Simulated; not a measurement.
Reactions of C2H6AlNO, SMILES `CC(O)=[N][AlH2]`.

Program: an electronic-structure code. Geometries: PBE0-D4/def2-TZVP. ΔE: electronic, gas phase. CCSD(T)/CBS adds triple-zeta CCSD(T) − MP2 to the extrapolated MP2 energy (def2 sets, frozen cores). This one scheme is used for every species. Double bonds are as drawn, so ΔE can hold a change between cis and trans. Functionals use def2-TZVPP. def2 core potentials past Kr. For I outer-core shells are correlated without core-valence functions, which leaves a few kJ/mol of doubt a bond. Each species was taken in one conformer, which may not be the lowest. Close contacts that the SMILES don't draw, and that count in the energies: H···Al 1.99 Å in `[AlH2][CH]1[SiH2]B1[SiH3]`.

| reaction | CCSD(T)/CBS(def2) (kJ/mol) |
| --- | --- |
| `C/C(O)=[N]\[AlH2]` + `N[SiH3]` → `[AlH2][NH][SiH3]` + `CC(=N)O` | -20 |
| `C/C(O)=[N]\[AlH2]` + `CB[SiH3]` → `CB[SiH2][AlH2]` + `CC(=N)O` | 74 |
| `C/C(O)=[N]\[AlH2]` + `C=C([SiH3])SC` → `C=[C]([AlH2])SC` + `C/C(O)=N\[SiH3]` | 35 |
| `C/C(O)=[N]\[AlH2]` + `CBC(C)F` → `CB[CH](F)[AlH2]` + `C/N=C(\C)O` | 131 |
| `C/C(O)=[N]\[AlH2]` + `[SiH3]B1C[SiH2]1` → `[AlH2][CH]1[SiH2]B1[SiH3]` + `CC(=N)O` | ? |
| `C/C(O)=[N]\[AlH2]` + HI → `[AlH2][I]` + `CC(=N)O` | ? |
| `C/C(O)=[N]\[AlH2]` + `N[SiH2][SiH3]` → `[AlH2][NH][SiH2][SiH3]` + `CC(=N)O` | -20 |

Task: Fill in the missing values. (Estimate.)

Result: The calculation gave: `C/C(O)=[N]\[AlH2]` + `[SiH3]B1C[SiH2]1` → `[AlH2][CH]1[SiH2]B1[SiH3]` + `CC(=N)O`: -3.1 kJ/mol; `C/C(O)=[N]\[AlH2]` + HI → `[AlH2][I]` + `CC(=N)O`: -70.0 kJ/mol.

Largest T1 diagnostic: 0.015, for `[AlH2][CH]1[SiH2]B1[SiH3]`.

Wall-clock times of runs on species here (2 to 13 atoms): PBE0-D4/def2-TZVPP single point (18 runs), 0.35 to 7.5 s each on 2 to 4 threads; CCSD(T)/def2-TZVPP single point (18 runs), 0.8 s to 11 min each on 2 to 4 threads, plus one NVIDIA H100 GPU for one of the runs. They ran on various Arm Neoverse and Intel Xeon processors (where recorded). Some hosts and some GPUs were shared, and the program was a development build.
